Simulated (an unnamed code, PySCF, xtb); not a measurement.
Reaction R1 → P1, each structure at its B3LYP-D3(BJ)/def2-TZVP stationary point, reached from a drawn start; harmonic modes at that level show minima.
R1, H2O3S (SMILES O=S(O)O) (charge 0, multiplicity 1):
```xyz
6

O      1.146    -0.348     0.752
S     -0.263     0.468     0.653
O     -0.079     1.446    -0.411
O     -1.239    -0.683     0.032
H      1.628    -0.244    -0.087
H     -1.194    -0.640    -0.939
```
P1, H2O3S (SMILES O=[SH](=O)O) (charge 0, multiplicity 1):
```xyz
6

O     -1.3182    -0.6146    -0.9107
S     -0.4285     0.0463    -0.0201
O     -0.2915     1.4689     0.0402
O      1.0226    -0.5901    -0.2351
H     -0.6769    -0.4089     1.2269
H      1.6926     0.0984    -0.1013
```

| level | reaction energy (kJ/mol) | minus CCSD(T)/aug-cc-pV(T+d)Z |
|---|---|---|
| GFN1-xTB | 127.8 | 96.8 |
| GFN2-xTB | 120.6 | 89.6 |
| HF/aug-cc-pV(D+d)Z | 44.8 | 13.8 |
| HF/aug-cc-pV(T+d)Z | 19.9 | -11.1 |
| HF/aug-cc-pV(Q+d)Z | 17.2 | -13.8 |
| SVWN5/def2-TZVPPD | 28.6 | -2.4 |
| PBE/def2-TZVPPD | 34.9 | 3.9 |
| PBE-D3(BJ)/def2-TZVPPD | 34.5 | 3.5 |
| PBE-D4/def2-TZVPPD | 34.6 | 3.6 |
| BLYP/def2-TZVPPD | 47.2 | 16.2 |
| BLYP-D3(BJ)/def2-TZVPPD | 46.2 | 15.2 |
| BLYP-D4/def2-TZVPPD | 46.4 | 15.4 |
| revPBE/def2-TZVPPD | 35.6 | 4.6 |
| revPBE-D3(BJ)/def2-TZVPPD | 34.3 | 3.2 |
| r2SCAN/def2-TZVPPD | 20.8 | -10.2 |
| r2SCAN-D3(BJ)/def2-TZVPPD | 20.7 | -10.3 |
| r2SCAN-D4/def2-TZVPPD | 20.8 | -10.2 |
| B97M-V/def2-TZVPPD | 19.9 | -11.2 |
| B3LYP/def2-TZVPPD | 37.8 | 6.8 |
| B3LYP-D4/def2-TZVPPD | 37.2 | 6.2 |
| PBE0/def2-TZVPPD | 25.5 | -5.5 |
| PBE0-D3(BJ)/def2-TZVPPD | 25.2 | -5.8 |
| PBE0-D4/def2-TZVPPD | 25.3 | -5.8 |
| BHLYP-D3(BJ)/def2-TZVPPD | 27.6 | -3.4 |
| BHLYP-D4/def2-TZVPPD | 27.9 | -3.1 |
| M06-2X/def2-TZVPPD | 41.6 | 10.6 |
| CAM-B3LYP/def2-TZVPPD | 34.8 | 3.8 |
| CAM-B3LYP-D3(BJ)/def2-TZVPPD | 34.5 | 3.5 |
| CAM-B3LYP-D4/def2-TZVPPD | 34.6 | 3.6 |
| wB97X-V/def2-TZVPPD | 28.7 | -2.3 |
| wB97M-V/def2-TZVPPD | 39.5 | 8.5 |
| B2PLYP/def2-TZVPPD | 30.4 | -0.6 |
| B2PLYP-D3(BJ)/def2-TZVPPD | 30.1 | -0.9 |
| B2PLYP-D4/def2-TZVPPD | 30.2 | -0.8 |
| MP2/aug-cc-pV(T+d)Z | 18.8 | -12.2 |
| MP2/aug-cc-pV(Q+d)Z | 13.5 | -17.5 |
| CCSD/aug-cc-pV(D+d)Z | 56.5 | 25.4 |
| CCSD/aug-cc-pV(T+d)Z | 29.4 | -1.6 |
| CCSD(T)/aug-cc-pV(D+d)Z | 58.0 | 27.0 |
| CCSD(T)/aug-cc-pV(T+d)Z | 31.0 | 0.0 |

 The comparison column counts from a level with limits of its own.

P less R. No zero-point or thermal terms. One arrangement of each flexible species, with no search for the lowest.

Correlated levels freeze the cores.

Run with the unnamed code; PySCF for M06-2X and the D3/D4 terms; xtb for the GFN methods. All values are computed, each at the level named.
